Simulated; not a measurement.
The numbers below are computed, except where a source is named.
H, configuration 2p1 (not the ground configuration). Level of theory: non-relativistic Kohn-Sham, revTPSS, spin-polarised, spherical densities, point nucleus; open shells are filled with parallel spins first; meta-GGA in the generalised Kohn-Sham scheme (a radial shooting solver on a logarithmic mesh with Libxc functionals).

X-ray form factor f0, the Fourier transform of the density (f0(0) = 1):

sin(theta)/lambda (1/angstrom)  f0 (electrons)
0.05                                     0.581
0.1                                      0.118
0.15                                    -0.009
0.2                                     -0.014
0.25                                    -0.007
0.3                                     -0.004
0.4                                     -0.001
0.5                                     0.000
0.6                                     0.000
0.8                                     0.000
1                                        0.000
1.25                                    0.000
1.5                                     0.000
2                                       0.000

The run behind this took 0.07 s of wall time on one thread of Arm Neoverse N1. The host was shared, so the time is rough.
